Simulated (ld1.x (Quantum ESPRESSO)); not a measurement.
Transferability test, PAW potential for Es (Z = 99)

ld1.x (Quantum ESPRESSO) 7.5 input, shortened:

```
&input
   title='Es', zed=99., rel=1, dft='WC', iswitch=3,
   config='[Rn] 5f10 6d1 7s2 7p0'
 /
 &inputp
   pseudotype=3, lpaw=.true., tm=.true., lloc=-1, rcloc=2.65,
   nlcc=.true., new_core_ps=.true.,
   which_augfun='PSQ', rmatch_augfun_nc=.true.
 /
6
6S  1  0   2.00   0.00  2.00  2.35  0.0
7S  2  0   2.00   0.00  2.00  2.35  0.0
6P  2  1   6.00   0.00  2.10  2.45  0.0
7P  3  1   0.00   0.00  2.10  2.45  0.0
6D  3  2   1.00   0.00  2.90  4.00  0.0
6D  3  2   0.00   0.45  2.90  4.00  0.0
 &test
   configts(1)='6s2 6p6 6d1 7s2 7p0'
 /
```

Energies are relative to the spin-unpolarised reference configuration 6s2 6p6 6d1 7s2 7p0; without spin polarisation the order of configurations can differ from experiment.

Its overlap operator is not positive definite in a basis up to 400 Ry (lowest eigenvalue s -0.21, d -23.88), so the file is unfit for use: the generalised eigenproblem breaks down once the basis is large enough, and its test numbers describe a broken file.

| valence configuration | charge | ΔE all-electron (eV) | error AE − PS (meV) |
| --- | --- | --- | --- |
| 6s2 6p6 6d1 7s1 7p0 | +1 | 7.514 | -83 |
| 6s2 6p6 6d1 7s0 7p0 | +2 | 20.831 | -460 |
| 6s2 6p6 6d0 7s0 7p0 | +3 | 39.727 | -307 |
| 6s2 6p6 6d1 7s0 7p2 | 0 | 8.059 | -103 |
| 6s2 6p6 6d1.5 7s1.5 7p0 | 0 | 1.553 | -6.7 |
| 6s2 6p6 6d2 7s0 7p0 | +1 | 10.234 | -55 |
| 6s2 6p6 6d1 7s1.5 7p0 | +0.5 | 3.065 | -17 |

Levels in the configuration 6s2 6p6 6d0 7s0 7p0:

```csv
level,all-electron (eV),pseudo (eV)
6s,-87.239,-88.130
6p,-52.331,-52.991
```

The ghost test of this file was not conclusive.

Timing: the calculation behind this needed 3.6 s on one thread (processor not recorded).
